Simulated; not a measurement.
The polonium ion Po+, 83 electrons, occupied as [Hg] 6p3.

All-electron calculation, Dirac Kohn-Sham, PBE, spin-unpolarised, spherical densities, finite nucleus; open shells fill j = l - 1/2 first; Fermi nuclear charge, rms radius 5.5628 fm. Program: a radial shooting solver on a logarithmic mesh with Libxc functionals.

Energy parts (eV):
total: -605184.78
kinetic: 710114.77
electron-nucleus: -1535596.11
Hartree: 231365.64
exchange-correlation: -11069.08

Orbitals (lengths in bohr, moments of r in powers of bohr; <r^-3> diverges for s and p1/2):
orbital  occ.  eigenvalue (eV)  <r^-3>  small-component weight
1s1/2       2        -93042.61       -                1.03e-01
2s1/2       2        -16784.68       -                2.39e-02
2p1/2       2        -16142.58       -                2.40e-02
2p3/2       4        -13686.48   25480                2.10e-02
3s1/2       2        -4078.928       -                8.09e-03
3p1/2       2        -3786.491       -                8.04e-03
3p3/2       4        -3234.688    6077                7.15e-03
3d3/2       4        -2753.994    1070                7.04e-03
3d5/2       6        -2637.455   863.6                6.80e-03
4s1/2       2        -954.3800       -                2.82e-03
4p1/2       2        -826.2610       -                2.72e-03
4p3/2       4        -689.3714    1516                2.38e-03
4d3/2       4        -480.5975   244.0                2.17e-03
4d5/2       6        -455.0503   192.2                2.09e-03
4f5/2       6        -183.5543   43.52                1.73e-03
4f7/2       8        -177.5767   41.14                1.70e-03
5s1/2       2        -178.8555       -                7.89e-04
5p1/2       2        -133.7122       -                7.01e-04
5p3/2       4        -106.5933   296.5                5.91e-04
5d3/2       4         -42.8931   33.69                4.02e-04
5d5/2       6         -39.4518   25.90                3.77e-04
6s1/2       2         -24.3203       -                1.37e-04
6p1/2       2         -14.5773       -                9.27e-05
6p3/2       1         -11.8306   28.80                7.17e-05
7s1/2       0          -5.0332       -                2.16e-05

The highest occupied level is 6p3/2 at -11.831 eV. The density falls to 0.001 e/bohr^3 at r = 4.29 bohr.

Time and hardware: the calculation behind this took 0.18 s of wall time on one thread (processor not recorded).
